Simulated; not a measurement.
O₃Re, doublet, geometry from GFN2-xTB (such geometries of metal compounds can be far from the true shape) (the multiplicity is a formal guess) (core potentials on Re); PBE/def2-SVP.

Starting point, a job that works:

Here is a job for the program.
Input:
```yaml
crystal:
  periodic: [false, false, false]
  atoms:
    - {symbol: Re, position_ang: [0.00000000, -0.00000000, 0.00000000]}
    - {symbol: O, position_ang: [-1.11620743, -1.21221291, -0.07951055]}
    - {symbol: O, position_ang: [-0.14496410, 1.32028349, -0.97853870]}
    - {symbol: O, position_ang: [1.26117152, -0.10807058, 1.05804926]}
basis:
  gaussian:
    orbitals: def2-SVP
hamiltonian:
  xc: pbe
magnetization: {spin_polarized: true, initial_magnetization: 1}
```

It converges to -303.66575 Eh.

Edit:
```diff
 crystal:
-  periodic: [false, false, false]
   atoms:
```

Problem. What happens when this is run?

Solution. periodic was left out. The program stops before any SCF cycle: `Error: YAML parse error: error: line 2 column 3: crystal: missing field 'lattice' (a structure is typed as 'lattice' and 'atoms', a molecule's as 'atoms' in Å alone, or read from a run's directory, 'checkpoint')`.

Edit:
```diff
   xc: pbe
-magnetization: {spin_polarized: true, initial_magnetization: 1}
+magnetization: {spin_polarized: true, initial_magnetization: 2}
```

Problem. What happens when this is run?

Solution. initial_magnetization was given the multiplicity, not the unpaired electrons. The program stops before any SCF cycle: `Error: a molecule whose nuclei and cores have a total charge of 39 cannot have a net charge of 0 together with 2 unpaired electrons`.

Edit:
```diff
 magnetization: {spin_polarized: true, initial_magnetization: 1}
+accuracy: tight
```

Problem. What does the program do after this edit?

Solution. accuracy has a value that isn't offered. The program stops before any SCF cycle: `Error: YAML parse error: error: line 14 column 1: unknown variant 'tight', expected one of low, medium, high`.

Edit:
```diff
-    - {symbol: O, position_ang: [-0.14496410, 1.32028349, -0.97853870]}
+    - {symbol: O, position_ang: [-0.04348923, 0.39608505, -0.29356161]}
```

Problem. Predict the outcome of the edited job.

Solution. Two atoms were placed far too close. The run ends without an error, but with the wrong result: -267.70027 Eh against -303.66575 Eh for the correct input (35.97 Eh).
